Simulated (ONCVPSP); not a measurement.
## Building the ONCV potential for Yb (Wu-Cohen, scalar-relativistic).

Input for ONCVPSP 4.0.1:

```
# ATOM AND REFERENCE CONFIGURATION
# atsym  z   nc   nv     iexc    psfile
  Yb 70.00    9    5  -118130      upf
#
#   n    l    f
    1    0    2.00
    2    0    2.00
    2    1    6.00
    3    0    2.00
    3    1    6.00
    3    2   10.00
    4    0    2.00
    4    1    6.00
    4    2   10.00
    4    3   13.00
    5    0    2.00
    5    1    6.00
    5    2    1.00
    6    0    2.00
#
# PSEUDOPOTENTIAL AND OPTIMIZATION
# lmax
    3
#
#   l,   rc,      ep,       ncon, nbas, qcut
    0    1.65    0.00    4    7    6.80
    1    2.05    0.00    5   10    5.80
    2    2.00    0.00    4    9    4.90
    3    1.05    0.00    3    8   15.70
#
# LOCAL POTENTIAL
# lloc, lpopt,  rc(5),   dvloc0
    3    5    1.05    0.00
#
# VANDERBILT-KLEINMAN-BYLANDER PROJECTORs
# l, nproj, debl
    0    2    3.30
    1    1    1.40
    2    2    3.70
    3    0    0.70
#
# MODEL CORE CHARGE
# icmod, fcfact, rcfact
    3    5.50    1.40
#
# LOG DERIVATIVE ANALYSIS
# epsh1, epsh2, depsh
   -4.00    5.00    0.02
#
# OUTPUT GRID
# rlmax, drl
    6.00    0.01
#
# TEST CONFIGURATIONS
# ncnf
    4
# nvcnf
#   n    l    f
    5
    4    3   14.00
    5    0    2.00
    5    1    6.00
    5    2    0.00
    6    0    2.00
#
    5
    4    3   14.00
    5    0    2.00
    5    1    6.00
    5    2    0.00
    6    0    1.00
#
    5
    4    3   14.00
    5    0    2.00
    5    1    6.00
    5    2    0.00
    6    0    0.00
#
    5
    4    3   14.00
    5    0    2.00
    5    1    6.00
    5    2    1.00
    6    0    0.00
#
```

Command:

```bash
oncvpsp.x < Yb.dat > Yb.out
```

Resulting log (shortened: citation, most of the input echo, consistency checks and plot data are left out):

```
[... start of the log left out ...]
       1                       -7.650989     94.12  WARNING - GHOST(-)
   2   1       -1.139771       -1.138991     94.12

   3   2       -0.069073       -0.053908    110.12

 Testing for highly-localized positive-energy ghosts
       l    <radius>/rc     E Basis Diag.   E Cutoff

       2        0.329190        6.759352    110.12  WARNING - GHOST(+)

Test configuration 0

   n   l     f        eae           eps        diff
   1   0  2.0000-2250.78386526
   2   0  2.0000 -381.55740257
   2   1  6.0000 -336.32703809
   3   0  2.0000  -86.23018982
   3   1  6.0000  -72.59754383
   3   2 10.0000  -55.99303237
   4   0  2.0000  -17.18599440
   4   1  6.0000  -12.70655852
   4   2 10.0000   -6.81054303
   4   3 13.0000   -0.35317391   -0.35321042   -3.65D-05
   5   0  2.0000   -2.18060890   -2.18060818    7.15D-07
   5   1  6.0000   -1.13976980   -1.13977127   -1.48D-06
   5   2  1.0000   -0.06907454   -0.06907277    1.77D-06
   6   0  2.0000   -0.16903765   -0.16903386    3.79D-06

    Total energies and differences
      AE_ref= -1.40585534D+04  AE_tst= -1.40585534D+04  dif=  0.00D+00
      PS_ref= -2.39234503D+02  PS_tst= -2.39234503D+02  dif=  1.71D-13
      PSP excitation error= -1.71D-13

Test configuration 1

sratom123: lschfb convergence ERROR n,l,iter=   4   3   2
```

The run stopped because the all-electron bound-state solver failed for one shell.

The run took about 2.1 s on one core of a shared server CPU.
